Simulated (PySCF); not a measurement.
## Er(III) with different ligands

Computed with PySCF 2.14.0, PBE0, def2-SVP on the ligands, density fitting, scalar-relativistic core potentials, no spin-orbit coupling, vacuum. The metal has lcecp-1-SVP with ECP57. Each complex is relaxed within the symmetry of a template of the same shape. Distances are means of the shortest metal–ligand contacts, charges and spins Mulliken's; removal energies are rigid, with the ligand's formal charge and no counterpoise, so too large; for an anion taken off a cation in vacuum most of it is the attraction of opposite charges, and multiply charged cations can part far more cheaply with an electron moved from ligand to metal. lcecp potentials hold a fixed number of 4f electrons in the core, out of states, spins and gaps. Ligands: MeCN acetonitrile.

```tsv
complex	point group	M–first ligand (Å)	charge on M (e)	removal of one first-named ligand (eV)	strongest infrared band, degenerate modes summed (cm⁻¹)	unstable modes (below −25 cm⁻¹)
[Er(MeCN)]3+	C3v	2.097	2.32	7.92	–	0
[Er(NH3)]3+	C3v	2.284	2.46	6.01	3274	0
[Er(PH3)]3+	C3v	2.872	2.27	6.00	2421	0
[Er(H2CO)]3+	C2v	2.038	2.43	6.69	1435	0
[Er(H2O)]3+	C2v	2.144	2.54	5.39	3374	0
[Er(CO)]3+	C∞v	2.524	2.63	3.08	272	0
```

What does the calculation give for [Er(HCN)]3+?

point group: C∞v, M–first ligand (Å): 2.178, charge on M (e): 2.48, removal of one first-named ligand (eV): 6.03, strongest infrared band, degenerate modes summed (cm⁻¹): 2140, unstable modes (below −25 cm⁻¹): 0.
```xyz
4

Er    0.0000    0.0000   -0.2181
N     0.0000    0.0000    1.9597
C     0.0000    0.0000    3.1266
H     0.0000    0.0000    4.2440
```

One start shape was tried for each, so a minimum needn't be the lowest isomer.

Run times: 25 of the runs behind this (PySCF; inputs of 3 to 7 atoms) took 0.1 to 44 s of wall time each (median 8.1 s), on 2 threads of various Arm Neoverse and Intel Xeon processors. The hosts were shared with other jobs, which can slow a run.
